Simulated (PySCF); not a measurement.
Isomers of C4H6O4S, one GFN2-xTB conformer each. Single-point energies are computed at CAM-B3LYP/def2-SVPD (PySCF, gas phase, no added dispersion term), electronic only.

Question: Rank them by CAM-B3LYP/def2-SVPD energy, lowest first (kcal/mol).
A. `[CH2:1]=[CH:2][O:3][C:4](=[CH2:5])[S:6](=[O:7])(=[O:8])[OH:9]` with C1–C2–O3–C4 20°, C2–O3–C4–C5 -138°, O3–C4–S6–O7 15°, C4–S6–O9–H -109°
B. `[CH2:1]=[CH:2][C:3](=[O:4])[CH2:5][S:6](=[O:7])(=[O:8])[OH:9]` with C1–C2–C3–O4 170°, C2–C3–C5–S6 -113°, C3–C5–S6–O7 174°, C5–S6–O9–H 55°
C. `[CH3:1][S:2](=[O:3])(=[O:4])[C@@H:5]1[CH2:6][C:7](=[O:8])[O:9]1` with C1–S2–C5–C6 145°

Answer: C (0.0), B (9.0), A (38.7).

As drawn, the lowest has a four-membered ring, a C=O bond and a C(=O)–O unit, which the highest lacks; the highest has an O–H bond and a C=C bond outside aromatic rings, which the lowest lacks. GFN2-xTB itself gives, in the same order: 0.0, 0.2, 11.1. Both levels put the same isomer lowest; measured from each level's own lowest isomer, the values differ by up to 27.6 kcal/mol (C=COC(=C)S(=O)(=O)O: 11.1 against 38.7).

Q: Which frontier levels, dipoles and rotational constants go with these structures?

A: 
```json
{"SMILES": "CS(=O)(=O)[C@@H]1CC(=O)O1", "HOMO (eV, CAM-B3LYP/def2-SVPD)": "-10.08", "LUMO (eV)": "0.55", "dipole (D)": "3.46", "A, B, C (MHz)": "3031, 1008, 947.4"}
{"SMILES": "C=CC(=O)CS(=O)(=O)O", "HOMO (eV, CAM-B3LYP/def2-SVPD)": "-10.13", "LUMO (eV)": "-1.73", "dipole (D)": "5.69", "A, B, C (MHz)": "2679, 1077, 929.2"}
{"SMILES": "C=COC(=C)S(=O)(=O)O", "HOMO (eV, CAM-B3LYP/def2-SVPD)": "-8.67", "LUMO (eV)": "-0.05", "dipole (D)": "2.80", "A, B, C (MHz)": "2157, 1405, 1134"}
```

Time and hardware: 3 timed runs behind this (TDDFT CAM-B3LYP/def2-SVPD; inputs of 15 atoms) needed 46 s to 2.2 min of wall time each, on one thread of Arm Neoverse N1 (where recorded). Some hosts were shared, so the times are rough.
